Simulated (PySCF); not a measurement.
PySCF input:

```python
from pyscf import gto, scf, mp, cc as ccmod

mol = gto.M(
    atom='''
    Si   -0.00897005   -0.01185831    1.03191828
    Cl    1.13086683    1.29297351   -0.40030734
    Cl   -1.12347973   -1.28320784   -0.44950771
    ''',
    basis='cc-pvdz',
    charge=-1,
    spin=1,
    verbose=4,
)

mf = scf.UHF(mol)
mf.conv_tol = 1e-10
mf.max_cycle = 100
mf.kernel()
mo, _, stable, _ = mf.stability(return_status=True)
if not stable:
    mf.kernel(mf.make_rdm1(mo, mf.mo_occ))
mp2 = mp.MP2(mf, frozen=15).run()
cc = ccmod.CCSD(mf, frozen=15)
cc.max_cycle = 100
cc.kernel()
et = cc.ccsd_t()
print(f'E(CCSD(T)) = {cc.e_tot + et:.9f}')
```

Q: What final total energy does it print?

A: -1208.42365 Eh (CCSD(T)/cc-pVDZ).
